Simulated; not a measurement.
Mo(CO)6 (MoC₆O₆), relaxed as a singlet with RKS PBE-D4/def2-SVP, starting from the GFN2-xTB geometry. Force threshold 0.03 eV/Å.

In the def2 sets Mo takes a core potential; there is no spin–orbit coupling.

Start:

Cartesian coordinates in Å:
```
Mo 0.001 -0.002 0.000
C -0.717 -1.846 -0.069
O -1.136 -2.900 -0.101
C 0.714 1.843 0.081
O 1.121 2.901 0.136
C 1.747 -0.641 -0.681
O 2.750 -0.997 -1.077
C -1.744 0.650 0.669
O -2.744 1.029 1.047
C 0.605 -0.314 1.859
O 0.950 -0.494 2.925
C -0.601 0.301 -1.862
O -0.945 0.470 -2.930
```

```json
{"step": "1", "energy (eV)": "-20331.2307", "largest force component (eV/Å)": "2.823", "SCF passes": "21"}
{"step": "2", "energy (eV)": "-20331.8134", "largest force component (eV/Å)": "0.074", "SCF passes": "20"}
{"step": "3", "energy (eV)": "-20331.8140", "largest force component (eV/Å)": "0.007", "SCF passes": "22"}
{"step": "4 (rejected)", "energy (eV)": "-20331.7911", "largest force component (eV/Å)": "1.212", "SCF passes": "23"}
{"step": "5", "energy (eV)": "-20331.8140", "largest force component (eV/Å)": "0.007", "SCF passes": "22"}
```

Force components are those of the run's own axes.

End:

```xyz
13

Mo    0.0006   -0.0010   -0.0001
C    -0.7430   -1.9173   -0.0735
O    -1.1644   -2.9944   -0.1110
C     0.7407    1.9160    0.0819
O     1.1562    2.9948    0.1323
C     1.8142   -0.6691   -0.7039
O     2.8351   -1.0397   -1.1031
C    -1.8123    0.6754    0.6965
O    -2.8322    1.0592    1.0858
C     0.6280   -0.3245    1.9317
O     0.9805   -0.5079    3.0184
C    -0.6258    0.3163   -1.9333
O    -0.9776    0.4921   -3.0216
```

By distances, no bond broke or formed. The bond that changes most is Mo1–C4, from 1.98 to 2.06 Å (atoms count from 1).

The force fell under the threshold at step 3, but the optimiser went on. No frequencies were taken in this run, so the end may be a saddle point.

Run time 13 s (4 threads of Arm Neoverse V1 on a shared host).
